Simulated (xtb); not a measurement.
xtb input:

```bash
xtb mol.xyz --gfn 1 --opt tight --chrg 1 --uhf 1
```
mol.xyz:
```
2

Hg    -0.00000000    -0.00000000    -1.43698630
Hg     0.00000000     0.00000000     1.43698630
```

Problem. Which total energy does the run end on?

Solution. -1.31260 Eh (GFN1-xTB).
